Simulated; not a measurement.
Reactions of AlB$_{2}$H$_{5}$O, SMILES `[BH2][AlH][BH]O`.

Calculated with an electronic-structure code (gas phase, PBE0-D4/def2-TZVP geometries, no zero-point term in ΔE). CCSD(T)/CBS adds triple-zeta CCSD(T) − MP2 to the extrapolated MP2 energy (def2 sets, frozen cores). This one scheme is used for every species. For Ge outer-core shells are correlated without core-valence functions, which leaves a few kJ/mol of doubt a bond. Scalar relativity is left out up to krypton. One conformer a species, not always the lowest. Close contacts that the SMILES don't draw, and that count in the energies: H···Al 1.92 Å in `B[S][Al]([F])[F]`.

(1) Order these by ΔE at CCSD(T)/CBS, lowest first. (Estimate.)
A. `[BH2][AlH][BH]O` + `BO` → `BOB` + `O[BH][AlH2]`
B. `[BH2][AlH][BH]O` + `OCO[SiH3]` → `[BH2][AlH][O][SiH3]` + `OBCO`
C. `[BH2][AlH][BH]O` + `[F][Al]([F])[SH]` → `O[BH][AlH2]` + `B[S][Al]([F])[F]`
D. `[BH2][AlH][BH]O` + H–F → `O[BH][AlH][F]` + BH₃
E. `[BH2][AlH][BH]O` + `BC(=C)C[SiH3]` → `[BH2][AlH][CH2][SiH3]` + `BC(=C)BO`
F. `[BH2][AlH][BH]O` + `[SiH3][GeH3]` → `O[BH][GeH3]` + `[BH2][AlH][SiH3]`
G. `[BH2][AlH][BH]O` + CH₃SH → `[BH2][AlH][S]C` + `BO`

Largest T1 diagnostic: 0.015, for `B[S][Al]([F])[F]`.

Answers

(1) B (-2.73 eV), D (-2.22 eV), G (-1.60 eV), A (-1.40 eV), C (-1.28 eV), E (-1.11 eV), F (-0.18 eV).

Wall-clock times of runs on species here (2 to 14 atoms): PBE0-D4/def2-TZVP relaxation (20 runs), 0.76 s to 2 min each; PBE0-D4/def2-TZVP vibrational analysis (20 runs), 1.2 s to 3.5 min each. They ran on 2 to 4 threads of various AMD EPYC, Arm Neoverse and Intel Xeon processors (where recorded). Some hosts were shared, so the times are rough. The program was a development build.
